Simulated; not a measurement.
Worked example: C2H8O2Si + C2H10Si2 → CH8O2Si2 + C3H10Si

Species: C2H8O2Si `CO[SiH](C)O`, singlet; C2H10Si2 `CC[SiH2][SiH3]`, singlet; CH8O2Si2 `C[SiH](O)O[SiH3]`, singlet; C3H10Si `CC[SiH2]C`, singlet. The partners trade CH3 for SiH3: O–CH3 and Si–SiH3 bonds give way to O–SiH3 and Si–CH3.

Shapes, held fixed at every level: PBE0-D4/def2-TZVP. Flexible molecules stand in one conformer, not always the lowest. Programs: an electronic-structure code. Electronic energies: no zero-point or thermal term.

At CCSD(T)/CBS estimate; 1 Eh = 2625.50 kJ/mol:

| species | energy (Eh) |
| --- | --- |
| C2H8O2Si | -520.448082 |
| C2H10Si2 | -660.276144 |
| CH8O2Si2 | -771.529911 |
| C3H10Si | -409.272479 |

**Question.** Work out ΔE of the reaction at this level.

**Answer.** 
1. Products less reactants: (-771.529911) + (-409.272479) − [(-520.448082) + (-660.276144)] = -0.078164 Eh = -205.2 kJ/mol.

Other levels give -217.0 (HF/def2-TZVPP) to -174.7 kJ/mol (PBE-D4/def2-TZVPP). No measured value is set beside it here. The CBS estimate extrapolates MP2 from def2-TZVPP and def2-QZVPP and adds CCSD(T) − MP2 in the triple-zeta set, cores frozen.

Time and hardware: 18 of the runs behind this (inputs of 13 to 14 atoms) took 1.8 s to 3.1 min of wall time each (median 8.5 s), on 2 to 4 threads of various AMD EPYC, Arm Neoverse and Intel Xeon processors, plus one NVIDIA H100 GPU for 8 of the runs. The hosts and some GPUs were shared, and the program was a development build.
